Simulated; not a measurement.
`C[CH2][GeH2][Cl]` + H–F → `[F][GeH2][Cl]` + ethane at 700 K and 1 bar (ligand exchange at a Ge–C bond).

Calculated with an electronic-structure code (gas phase, PBE0-D4/def2-TZVP geometries, no zero-point term in ΔE). CBS: MP2 limit from def2 TZ/QZ plus the TZ coupled-cluster correction, frozen cores. This one scheme is used for every species. For Ge outer-core shells are correlated without core-valence functions, which leaves a few kJ/mol of doubt a bond. Scalar relativity is left out up to krypton. One conformer a species, not always the lowest.

| species | CCSD(T)/CBS energy (Eh) | H − E (kJ/mol) | S (J/(mol·K)) |
| --- | --- | --- | --- |
| `C[CH2][GeH2][Cl]` | -2616.25437 | 292.1 | 457.5 |
| H–F | -100.39570 | 45.2 | 198.5 |
| `[F][GeH2][Cl]` | -2636.95386 | 96.6 | 360.2 |
| `CC` | -79.71954 | 238.1 | 289.3 |

H − E and S are ideal-gas, rigid-rotor, harmonic terms from PBE0-D4/def2-TZVP, for one conformer and one mirror image of each species. 1 Eh = 2625.50 kJ/mol, R = 8.31446 J/(mol·K).

By hand: ΔE, ΔH, ΔS and ΔG.

ΔE = (-2636.95386) + (-79.71954) − (-2616.25437) − (-100.39570) = -0.02333 Eh = -61.3 kJ/mol. Δ(H − E) = 96.6 + 238.1 − 292.1 − 45.2 = -2.6, so ΔH = -63.9 kJ/mol. ΔS = 360.2 + 289.3 − 457.5 − 198.5 = -6.5 J/(mol·K). ΔG = -63.9 − 700 × (-6.5)/1000 = -59.4 kJ/mol.

By hand: the equilibrium constant, and the temperature at which ΔG would vanish if ΔH and ΔS stayed fixed.

log₁₀ K = −ΔG/(RT ln 10) = 4.4. ΔG = 0 at ΔH/ΔS = 9831 K, far beyond where these terms or the molecules hold.

The number of gas molecules stays the same, so ΔS is small and ΔH decides. A doubt of 5 kJ/mol in ΔE shifts log₁₀ K by 0.4 here. Other conformers and mirror images would add mixing entropy, several J/(mol·K) or more a flexible species. These are equilibria of isolated gas molecules and say nothing of rates. Largest T1 diagnostic: 0.011 (customary marks: 0.02 for closed shells, 0.045 for open ones).

Wall-clock times of runs on species here (2 to 11 atoms): PBE0-D4/def2-TZVP relaxation (4 runs), 0.76 to 18 s each; PBE0-D4/def2-TZVP vibrational analysis (4 runs), 1.2 s to 2.3 min each. They ran on 2 to 4 threads (processor not recorded). The program was a development build.
